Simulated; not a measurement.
`O=C([SiH3])[SiH](O)Cl` + `O=CO` → `O=CO[SiH3]` + `O=C[SiH](O)Cl`  (ligand exchange at the Si–C bond)

Program: an electronic-structure code. Geometries: PBE0-D4/def2-TZVP. ΔE: electronic, gas phase. CBS: MP2 limit from def2 TZ/QZ plus the TZ coupled-cluster correction, frozen cores. This one scheme is used for every species. Functionals use def2-TZVPP. B3LYP here is the variant with VWN-RPA as its local correlation; programs differ in this. Each species was taken in one conformer, which may not be the lowest.

**Question.** Is it downhill or uphill in electronic energy at CCSD(T)/CBS, and by how much? (Best estimate.)

**Answer.** Computed: Downhill: ΔE = -22.9 kcal/mol.

**Question.** What do these levels give: PBE-D4, revPBE-D4, BLYP-D4, B3LYP-D4, B2PLYP, PBE, revPBE, r2SCANh, r2SCAN0, BHLYP, LC-ωPBE, MP2/CBS(def2)? (An estimate is asked.)

**Answer.** The calculation gave: PBE-D4 -17.7, revPBE-D4 -17.7, BLYP-D4 -19.8, B3LYP-D4 -21.5, B2PLYP -23.4, PBE -18.4, revPBE -18.3, r2SCANh -22.0, r2SCAN0 -22.7, BHLYP -25.1, LC-ωPBE -22.1, MP2/CBS(def2) -23.8 kcal/mol.

**Question.** What do rigid-rotor, harmonic-oscillator terms from PBE0-D4/def2-TZVP frequencies (298.15 K, 1 bar) make of the CCSD(T)/CBS value? (An estimate is asked.)

**Answer.** The calculation gave: ΔZPE = +0.3 kcal/mol, ΔH = -23.0 kcal/mol, ΔS = -12 J/(mol·K), ΔG = -22.2 kcal/mol. Modes under 50 cm⁻¹ make the entropy rough.

Largest T1 diagnostic among the species: 0.016.

In def2-TZVPP, CCSD(T) changes the Hartree–Fock value by +5.0 kcal/mol (the triples alone add +0.9 kcal/mol) and MP2 changes it by +4.1 kcal/mol. Leaving LDA and LC-ωPBE aside and taking each functional with its dispersion term where it has one, the values, not all of them listed here, spread over 6.2 kcal/mol, from BHLYP-D4 to PBE-D4. The D4 term adds +1.1 kcal/mol with B3LYP and +0.7 kcal/mol with PBE0; it sums over pairs of atoms, weighted by their polarisabilities, and B3LYP, whose exchange is more repulsive, gets the larger term.

Wall-clock times of runs on species here (5 to 11 atoms): BLYP-D4/def2-TZVPP single point (4 runs), 1.2 to 2.8 s each; PBE-D4/def2-TZVPP single point (4 runs), 1.4 to 2.2 s each; PBE0-D4/def2-TZVPP single point (4 runs), 1.6 to 2.9 s each; BHLYP-D4/def2-TZVPP single point (4 runs), 1.6 to 5.5 s each; PBE0-D4/def2-TZVP relaxation (4 runs), 11 to 59 s each; PBE0-D4/def2-TZVP vibrational analysis (4 runs), 51 s to 3.9 min each. They ran on 2 to 4 threads of various AMD EPYC, Arm Neoverse and Intel Xeon processors (where recorded). Some hosts were shared with other jobs. The program was a development build.
